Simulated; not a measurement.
Gas-phase electronic energies from the program, PBE0-D4/def2-TZVP geometries. CBS: MP2 limit from def2 TZ/QZ plus the TZ coupled-cluster correction, frozen cores. This one scheme is used for every species. Functionals use def2-TZVPP. For Br outer-core shells are correlated without core-valence functions, which leaves a few kJ/mol of doubt a bond. Scalar relativity is left out up to krypton. One conformer a species, not always the lowest.

Reaction (ligand exchange at the Si–Br bond): `C=N[SiH2]Br` + H–F → `C=N[SiH2]F` + HBr

`C=N[SiH2]Br`:

Cartesian coordinates in Å:
```
C -0.345 1.448 0.416
N -0.437 0.587 -0.498
Si 0.085 -1.055 -0.298
Br 1.776 -1.409 -1.681
H 0.073 1.249 1.416
H -0.694 2.472 0.245
H 0.565 -1.338 1.082
H -1.023 -1.954 -0.682
```

H–F:

Z-matrix (Å, degrees):
```
F
H 1 0.920
```

`C=N[SiH2]F`:

Z-matrix (Å, degrees):
```
Si
N 1 1.716
F 1 1.604 2 113.4
H 1 1.478 2 107.9 3 119.0
H 1 1.478 2 107.9 3 -119.0
C 2 1.257 1 129.6 3 -0.0
H 6 1.099 2 124.1 1 0.0
H 6 1.096 2 120.2 1 -180.0
```

HBr:

Cartesian coordinates in Å:
```
Br 0.050 -0.678 0.205
H -0.050 0.678 -0.205
```

```tsv
species	CAM-B3LYP-D4 energy (Eh)
`C=N[SiH2]Br`	-2959.08548
H–F	-100.46752
`C=N[SiH2]F`	-484.69278
HBr	-2574.88422
```

Task: Work out ΔE.

Result: ΔE = (-484.69278) + (-2574.88422) − (-2959.08548) − (-100.46752) = -0.02400 Eh = -63.0 kJ/mol. CCSD(T)/CBS gives -46.6 kJ/mol.

Task: What do rigid-rotor, harmonic-oscillator terms from PBE0-D4/def2-TZVP frequencies (298.15 K, 1 bar) make of the CCSD(T)/CBS value? (Best estimate.)

Result: the program gave: ΔZPE = -3.9 kJ/mol, ΔH = -51.7 kJ/mol, ΔS = 0 J/(mol·K), ΔG = -51.8 kJ/mol.

Largest T1 diagnostic among the species: 0.013.

From r2SCAN to r2SCAN0 (25 % exact exchange), in def2-TZVPP and without D4, ΔE moves by +3.2 kJ/mol. At CCSD(T), def2-SVP lies −11.5 kJ/mol from the extrapolated value and def2-TZVPP −5.8 kJ/mol. Leaving LDA and LC-ωPBE aside and taking each functional with its dispersion term where it has one, the values, not all of them listed here, spread over 21.7 kJ/mol, from CAM-B3LYP-D4 to revPBE-D4.

Wall times of runs on species here (2 to 8 atoms): revPBE-D4/def2-TZVPP single point (4 runs), 0.15 to 1.6 s each; CCSD(T)/def2-SVP single point (4 runs), 0.15 to 2.8 s each; CAM-B3LYP-D4/def2-TZVPP single point (4 runs), 0.2 to 2.4 s each; B3LYP-D4/def2-TZVPP single point (4 runs), 0.25 to 2.8 s each; PBE0-D4/def2-TZVP relaxation (4 runs), 0.76 to 21 s each; PBE0-D4/def2-TZVP vibrational analysis (4 runs), 1.2 to 81 s each. They ran on 2 to 4 threads of AMD EPYC 7R13 or Arm Neoverse V2 (where recorded). Some hosts were shared, so the times are rough. The program was a development build.
